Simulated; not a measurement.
A geometry optimisation was started from the structure below. HfO(OH)2, start shape: pyramidal, angles summing to 284°.

```xyz
6

Hf     0.2135     0.0000     1.3253
O      2.1002     0.0000     0.1463
O     -0.8347     1.8155     0.0153
H     -0.3221     2.1166    -0.7512
O     -0.8347    -1.8155     0.0153
H     -0.3221    -2.1166    -0.7512
```
Charge 0, spin multiplicity 1.

**Question.** Where does a relaxation with PBE/def2-TZVP with def2 ECPs, restricted take it?

**Answer.** After 11 energy evaluations the energy has fallen by 132.8 kcal/mol and the intended bonds are there, in a shape that is pyramidal, angles summing to 330°. The end point (Cs): minimum.

Final distances Hf1–O2 1.784 Å, Hf1–O3 1.975 Å, Hf1–O5 1.975 Å; angles at Hf1 109, 109, 111°.

Spin–orbit coupling is left out, which matters for heavy atoms. Bonds are judged by distance (1.2 times the sum of covalent radii, 1.32 for bridging hydrogen, 1.5 where pieces are held stiffly; atoms across a flat four-ring of two O, N, S or halogen bridges, and doubly bridged s-block atoms, are not joined).
